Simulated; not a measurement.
Species: Ac III. Configuration: [Rn] 7s1.

Calculated with a radial shooting solver on a logarithmic mesh with Libxc functionals: non-relativistic Kohn-Sham, Slater X-alpha with alpha = 0.816, spin-polarised, spherical densities, point nucleus; open shells are filled with parallel spins first (spin-orbit coupling, left out, can overturn this in heavy ions); relativity is left out, which matters for an element this heavy.

Energy parts (eV):
part                   energy
total              -647488.76
kinetic             647488.76
electron-nucleus  -1533811.94
Hartree             251969.21
exchange            -13134.80

Orbitals (lengths in bohr, moments of r in powers of bohr; <r^-3> diverges for s and p1/2; r(90%) holds 90 % of the orbital's charge):
orbital	occ.	eigenvalue (eV)	<1/r>	r(90%)	<r^4>	<r^-3>
1s up	1	-93884.54	88.45	0.0302	3.744e-07	-
1s down	1	-93884.53	88.45	0.0302	3.744e-07	-
2s up	1	-16200.41	20.95	0.109	0.00005882	-
2s down	1	-16200.40	20.95	0.109	0.00005882	-
2p up	3	-15665.42	21.00	0.0967	0.00003648	25430
2p down	3	-15665.42	21.00	0.0967	0.00003648	25430
3s up	1	-4047.919	8.225	0.259	0.001911	-
3s down	1	-4047.914	8.225	0.259	0.001911	-
3p up	3	-3786.140	8.192	0.250	0.001661	5718
3p down	3	-3786.134	8.192	0.250	0.001661	5718
3d up	5	-3294.586	8.142	0.225	0.001067	1038
3d down	5	-3294.581	8.142	0.225	0.001067	1038
4s up	1	-1009.818	3.699	0.543	0.03802	-
4s down	1	-1009.808	3.699	0.543	0.03802	-
4p up	3	-890.2059	3.622	0.549	0.03939	1451
4p down	3	-890.1962	3.622	0.549	0.03939	1451
4d up	5	-666.9334	3.468	0.560	0.04184	240.0
4d down	5	-666.9237	3.468	0.560	0.04184	240.0
4f up	7	-358.5497	3.217	0.573	0.04581	60.22
4f down	7	-358.5401	3.217	0.573	0.04581	60.22
5s up	1	-228.4136	1.691	1.13	0.7094	-
5s down	1	-228.3886	1.691	1.13	0.7092	-
5p up	3	-183.3312	1.600	1.19	0.8768	331.5
5p down	3	-183.3032	1.600	1.19	0.8764	331.6
5d up	5	-105.2935	1.395	1.37	1.531	44.53
5d down	5	-105.2561	1.395	1.37	1.530	44.54
6s up	1	-47.5744	0.7316	2.50	17.11	-
6s down	1	-47.4429	0.7338	2.48	16.69	-
6p up	3	-34.8579	0.6501	2.82	27.70	56.35
6p down	3	-34.6305	0.6554	2.78	26.20	57.34
7s up	1	-14.2493	0.3168	5.54	414.1	-
7s down	0	-12.2721	0.3265	5.51	404.2	-

The highest occupied level is 7s up at -14.249 eV. The electron density at the nucleus is 5.083e+05 e/bohr^3. For comparison, the ionisation energy in NIST's Atomic Spectra Database is 17.44 eV (semi-empirical). In exact Kohn-Sham theory the highest level is minus the ionisation energy, but local and semilocal functionals leave it too shallow, through self-interaction and a potential that decays too fast; potentials with the right tail come closer.

Time and hardware: the calculation behind this took 0.22 s (wall time) on one thread (processor not recorded).
